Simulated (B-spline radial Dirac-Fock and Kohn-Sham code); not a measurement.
## Form factor and incoherent scattering function of Am¹⁵⁺

System: Am¹⁵⁺, configuration 1s2 2s2 2p6 3s2 3p6 3d10 4s2 4p6 4d10 4f14 5s2 5p6 5d10 6s2.

Model: Dirac-Fock orbitals of the configuration average with a finite nucleus. Program: a radial atomic solver. f₀ is the Fourier transform of the spherical electron density, S the Waller-Hartree incoherent function, and s = sin θ/λ. The electron scattering factor follows from the Mott-Bethe formula f_e = 0.023934 Å⁻¹·(Z − f₀)/s².

| s (Å⁻¹) | f₀ | S | f_e (Å) |
| --- | --- | --- | --- |
| 0 | 80.000 | 0.000 | – |
| 0.05 | 79.660 | 0.335 | 146.862 |
| 0.1 | 78.659 | 1.286 | 39.110 |
| 0.15 | 77.057 | 2.704 | 19.086 |
| 0.2 | 74.944 | 4.409 | 12.001 |
| 0.25 | 72.429 | 6.234 | 8.644 |
| 0.3 | 69.630 | 8.073 | 6.747 |
| 0.35 | 66.663 | 9.880 | 5.537 |
| 0.4 | 63.630 | 11.648 | 4.693 |
| 0.45 | 60.618 | 13.390 | 4.064 |
| 0.5 | 57.691 | 15.114 | 3.572 |
| 0.6 | 52.261 | 18.493 | 2.841 |
| 0.7 | 47.510 | 21.716 | 2.320 |
| 0.8 | 43.429 | 24.756 | 1.929 |
| 0.9 | 39.926 | 27.624 | 1.627 |
| 1 | 36.883 | 30.313 | 1.391 |
| 1.1 | 34.194 | 32.787 | 1.203 |
| 1.2 | 31.776 | 35.025 | 1.051 |
| 1.4 | 27.542 | 38.855 | 0.824 |
| 1.6 | 23.960 | 42.087 | 0.664 |
| 1.8 | 20.994 | 44.971 | 0.547 |
| 2 | 18.631 | 47.620 | 0.457 |
| 2.5 | 14.873 | 53.465 | 0.307 |
| 3 | 12.751 | 58.218 | 0.219 |
| 3.5 | 11.025 | 61.824 | 0.164 |
| 4 | 9.389 | 64.515 | 0.128 |
| 5 | 6.804 | 68.304 | 0.084 |
| 6 | 5.387 | 70.932 | 0.060 |

f₀ starts at the number of electrons, 80, and has fallen to half at s ≈ 0.90 Å⁻¹. The sum of ⟨r²⟩ over the electrons is 18.56 bohr². For an ion f_e diverges as s goes to zero, because of the net charge.

Values without a named source are computed, but for edge energies of neutral atoms, which are taken from tables.
